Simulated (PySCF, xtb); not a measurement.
aniline (C₆H₇N), SMILES c1c(cccc1)N.

GFN2-xTB (xtb) at its own geometry gives an orbital gap of 3.96 eV and a dipole moment of 1.95 D.

Geometry: PBE-D3(BJ)/def2-SVP. Other conformers were not sampled.

Q: What does HF/def2-TZVP run with PySCF give? (The exact figures need the calculation; the answer reports its results.)

A: gap 11.25 eV (levels -7.87 and 3.38 eV), dipole 1.61 D.
